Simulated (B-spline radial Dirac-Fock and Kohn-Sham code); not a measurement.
K-shell conversion coefficients of Fl against transition energy

Method: a Dirac-Hartree-Slater potential of the neutral atom with a Latter tail (no hole, which puts coefficients of high multipoles low close above an edge), finite nucleus with surface currents. Computed with an atomic code on a B-spline grid. Subshells within 1 keV of threshold and pair formation are left out.

```csv
energy (keV),E3,E4,E5,M1,M4,M5
219,0.0514,0.0193,0.00613,14.3,5.26,1.50
271,0.153,0.171,0.175,7.83,11.0,9.35
300,0.179,0.241,0.300,5.88,10.9,11.2
389,0.186,0.313,0.491,2.83,7.42,9.63
500,0.151,0.272,0.456,1.40,4.14,5.78
745,0.0890,0.160,0.265,0.461,1.43,2.00
1000,0.0561,0.0976,0.156,0.201,0.644,0.876
1040,0.0526,0.0911,0.145,0.180,0.579,0.786
1080,0.0495,0.0852,0.135,0.162,0.524,0.707
1190,0.0421,0.0717,0.112,0.123,0.405,0.541
1610,0.0251,0.0414,0.0621,0.0516,0.186,0.240
1830,0.0200,0.0327,0.0483,0.0354,0.135,0.172
2000,0.0171,0.0277,0.0406,0.0272,0.108,0.137
2200,0.0144,0.0232,0.0337,0.0204,0.0857,0.108
```

Q: How fast do they fall between 1830 and 2200 keV?

A: As powers of the energy: E3 E^-1.78, E4 E^-1.86, E5 E^-1.95, M1 E^-2.98, M4 E^-2.46, M5 E^-2.53.
